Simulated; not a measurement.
Po+, configuration [Hg] 6p3. Calculated with a radial shooting solver on a logarithmic mesh with Libxc functionals: scalar-relativistic Kohn-Sham, r2SCAN, spin-polarised, spherical densities, finite nucleus; open shells are filled with parallel spins first (spin-orbit coupling, left out, can overturn this in heavy ions); meta-GGA in the generalised Kohn-Sham scheme; Fermi nuclear charge, rms radius 5.5628 fm.

Normalised radial functions P(r) = r R(r), r in bohr:

r            5p up    5d up  6p down
0.0009448   0.0030   0.0000   0.0010
0.00128     0.0049   0.0000   0.0017
0.001735    0.0081   0.0001   0.0027
0.002333    0.0131   0.0001   0.0044
0.003162    0.0214   0.0003   0.0072
0.004285    0.0345   0.0006   0.0116
0.005808    0.0552   0.0014   0.0186
0.007871    0.0864   0.0032   0.0291
0.01067     0.1315   0.0071   0.0442
0.01446     0.1914   0.0151   0.0643
0.01959     0.2607   0.0315   0.0876
0.02634     0.3196   0.0614   0.1074
0.0357      0.3336   0.1148   0.1119
0.04838     0.2469   0.1962   0.0826
0.06557     0.0236   0.2954   0.0072
0.08887    -0.2827   0.3673  -0.0957
0.1204     -0.4705   0.3261  -0.1576
0.1632     -0.2838   0.0933  -0.0921
0.2212      0.2671  -0.2803   0.0946
0.2974      0.6777  -0.5341   0.2253
0.4031      0.3954  -0.3827   0.1099
0.5463     -0.4874   0.1924  -0.1953
0.7404     -1.1734   0.8115  -0.3546
1.003      -1.1223   1.0480  -0.1311
1.36       -0.6195   0.8449   0.3252
1.843      -0.2057   0.4749   0.6650
2.498      -0.0400   0.1897   0.6946
3.358      -0.0042   0.0519   0.4782
4.551      -0.0002   0.0081   0.2124
6.168      0.0000   0.0006   0.0575
8.36       0.0000   0.0000   0.0097

5p up: eigenvalue -117.22 eV, 3 radial nodes at r = 0.0672, 0.193, 0.467 bohr, <r> = 0.922 bohr, 90 % of the charge inside 1.32 bohr. 5d up: eigenvalue -42.627 eV, 2 radial nodes at r = 0.177, 0.500 bohr, <r> = 1.18 bohr, 90 % of the charge inside 1.77 bohr. 6p down (empty): eigenvalue -10.852 eV, 4 radial nodes at r = 0.0671, 0.192, 0.453, 1.10 bohr, <r> = 2.55 bohr, 90 % of the charge inside 3.73 bohr.

Cost: the run behind this took 5.5 s (wall time) on one thread (processor not recorded).
